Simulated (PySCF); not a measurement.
**Ionisation energy of Fm⁹²⁺ by level of theory**

Fm⁹²⁺ [He] 2s2 2p4 [2p1/2^2 2p3/2^2, M_J = 2] → Fm⁹³⁺ [He] 2s2 2p3 [2p1/2^2 2p3/2^1, M_J = 3/2], as a difference of total energies. Calculation: PySCF 2.14, in an even-tempered Gaussian basis (16 s from 98 bohr⁻², ratio 2.4; 14 p from 130 bohr⁻², ratio 2.4; 5 d from 420 bohr⁻², ratio 2.6; 4 f from 630 bohr⁻², ratio 2.6); the two-component X2C-1e Hamiltonian. Correlated levels: nothing frozen; the 26 highest virtual spinors dropped. "Screened" scales the spin-orbit matrix elements by Boettger's factors to mimic the two-electron term; Breit and QED terms are absent.

```csv
method,ionisation energy (eV)
GHF (spin-free),32825.5
GMP2 (spin-free),32827.5
GHF (screened spin-orbit),31366.9
GMP2 (screened spin-orbit),31367.8
```

For this ion Breit and QED terms and the two-electron picture change, all absent here, outweigh the correlation shift from GHF to GMP2.

The spin-free rows relax to the high-spin LS determinant and lack the spin-orbit shift.

The labels give the starting determinants; with spin-orbit coupling the two ends relaxed to ⟨J²⟩ = 6.00, ⟨L²⟩ = 3.39, ⟨S²⟩ = 1.41 and ⟨J²⟩ = 3.75, ⟨L²⟩ = 2.68, ⟨S²⟩ = 1.46.

For comparison: 31300 ± 400 eV (theoretical estimate listed by NIST; NIST Atomic Spectra Database, ionization energies).
